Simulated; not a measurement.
Program: an electronic-structure code. Geometries: PBE0-D4/def2-TZVP. ΔE: electronic, gas phase. CCSD(T)/CBS adds triple-zeta CCSD(T) − MP2 to the extrapolated MP2 energy (def2 sets, frozen cores). Functionals use def2-TZVPP. B3LYP here is the variant with VWN-RPA as its local correlation; programs differ in this. Each species was taken in one conformer, which may not be the lowest.

Reaction (ligand exchange at a B–C bond): `BC1[SiH2][SiH2]1` + `N[SiH]([SiH3])S` → `BN[SiH]([SiH3])S` + `C1[SiH2][SiH2]1`

`BC1[SiH2][SiH2]1`:

Cartesian coordinates in Å:
```
B -0.711 -0.240 -1.407
C -0.801 -0.055 0.088
Si 0.220 1.264 0.952
Si 0.996 -0.776 0.464
H -1.420 -1.020 -1.977
H 0.115 0.363 -2.041
H -1.590 -0.568 0.634
H -0.155 1.543 2.356
H 0.567 2.469 0.169
H 1.826 -1.121 -0.711
H 0.953 -1.860 1.472
```

`N[SiH]([SiH3])S`:

Cartesian coordinates in Å:
```
N -1.308 0.663 1.261
Si -0.603 0.328 -0.263
Si 1.685 -0.096 -0.025
S -1.502 -1.424 -1.154
H -1.198 0.023 2.031
H -2.186 1.155 1.315
H -0.871 1.517 -1.116
H 2.227 -0.646 -1.298
H 1.887 -1.108 1.048
H 2.448 1.133 0.327
H -0.580 -1.545 -2.125
```

`BN[SiH]([SiH3])S`:

Cartesian coordinates in Å:
```
B -1.338 1.211 -1.017
N 0.031 1.327 -0.760
Si 1.053 0.118 -0.025
Si -0.151 -1.854 0.328
S 1.917 0.805 1.811
H -1.898 0.190 -0.725
H -1.935 2.119 -1.518
H 0.473 2.206 -0.997
H 2.261 -0.089 -0.867
H 0.814 -2.863 0.840
H -1.197 -1.625 1.360
H -0.781 -2.371 -0.915
H 0.754 0.825 2.484
```

`C1[SiH2][SiH2]1`:

Cartesian coordinates in Å:
```
C -0.621 -0.263 -0.722
Si -0.445 -0.103 1.160
Si 1.125 0.390 -0.370
H -0.701 -1.269 -1.128
H -1.314 0.418 -1.214
H -0.420 -1.372 1.925
H -1.264 0.949 1.807
H 1.399 1.785 -0.787
H 2.242 -0.536 -0.670
```

```json
{"level": "PBE-D4", "ΔE (kJ/mol)": "-81.9", "difference from CCSD(T)/CBS": "2.5"}
{"level": "r2SCAN-D4", "ΔE (kJ/mol)": "-83.2", "difference from CCSD(T)/CBS": "1.2"}
{"level": "PBE0-D4", "ΔE (kJ/mol)": "-82.9", "difference from CCSD(T)/CBS": "1.5"}
{"level": "B3LYP-D4", "ΔE (kJ/mol)": "-90.2", "difference from CCSD(T)/CBS": "-5.8"}
{"level": "ωB97X-V", "ΔE (kJ/mol)": "-88.1", "difference from CCSD(T)/CBS": "-3.7"}
{"level": "ωB97M-V", "ΔE (kJ/mol)": "-86.6", "difference from CCSD(T)/CBS": "-2.2"}
{"level": "B2PLYP", "ΔE (kJ/mol)": "-89.4", "difference from CCSD(T)/CBS": "-5.0"}
{"level": "PBE", "ΔE (kJ/mol)": "-82.0", "difference from CCSD(T)/CBS": "2.4"}
{"level": "r2SCAN", "ΔE (kJ/mol)": "-83.0", "difference from CCSD(T)/CBS": "1.4"}
{"level": "PBE0", "ΔE (kJ/mol)": "-82.8", "difference from CCSD(T)/CBS": "1.6"}
{"level": "B3LYP", "ΔE (kJ/mol)": "-90.6", "difference from CCSD(T)/CBS": "-6.2"}
{"level": "HF/def2-TZVPP", "ΔE (kJ/mol)": "-96.1", "difference from CCSD(T)/CBS": "-11.7"}
{"level": "MP2/def2-TZVPP", "ΔE (kJ/mol)": "-84.6", "difference from CCSD(T)/CBS": "-0.2"}
{"level": "SCS-MP2/def2-TZVPP", "ΔE (kJ/mol)": "-88.4", "difference from CCSD(T)/CBS": "-4.0"}
{"level": "CCSD/def2-TZVPP", "ΔE (kJ/mol)": "-89.6", "difference from CCSD(T)/CBS": "-5.2"}
{"level": "CCSD(T)/def2-TZVPP", "ΔE (kJ/mol)": "-88.2", "difference from CCSD(T)/CBS": "-3.8"}
{"level": "HF/def2-QZVPP", "ΔE (kJ/mol)": "-95.5", "difference from CCSD(T)/CBS": "-11.1"}
{"level": "MP2/def2-QZVPP", "ΔE (kJ/mol)": "-82.2", "difference from CCSD(T)/CBS": "2.2"}
{"level": "SCS-MP2/def2-QZVPP", "ΔE (kJ/mol)": "-86.2", "difference from CCSD(T)/CBS": "-1.8"}
{"level": "HF/CBS(def2)", "ΔE (kJ/mol)": "-95.4", "difference from CCSD(T)/CBS": "-11.0"}
{"level": "MP2/CBS(def2)", "ΔE (kJ/mol)": "-80.8", "difference from CCSD(T)/CBS": "3.6"}
{"level": "CCSD/CBS(def2)", "ΔE (kJ/mol)": "-85.9", "difference from CCSD(T)/CBS": "-1.5"}
{"level": "CCSD(T)/CBS", "ΔE (kJ/mol)": "-84.4", "difference from CCSD(T)/CBS": "0"}
```

Largest T1 diagnostic among the species: 0.014.

In def2-TZVPP, CCSD(T) changes the Hartree–Fock value by +7.9 kJ/mol (the triples alone add +1.5 kJ/mol) and MP2 changes it by +11.5 kJ/mol.

CCSD(T)/CBS has its own doubt, a few kJ/mol and more with outer-core shells, so smaller differences from it don't rank the levels.

Wall-clock times of runs on species here (9 to 13 atoms): PBE-D4/def2-TZVPP single point (4 runs), 2.3 to 3.9 s each; r2SCAN-D4/def2-TZVPP single point (4 runs), 4 to 7.5 s each; B97M-V/def2-TZVPP single point (3 runs), 6.5 to 15 s each; wB97M-V/def2-TZVPP single point (4 runs), 9 to 18 s each; PBE0-D4/def2-TZVP relaxation (4 runs), 18 to 55 s each; CCSD(T)/def2-TZVPP single point (4 runs), 31 s to 7.1 min each. They ran on 2 to 4 threads of various AMD EPYC, Arm Neoverse and Intel Xeon processors. The hosts were shared with other jobs. The program was a development build.
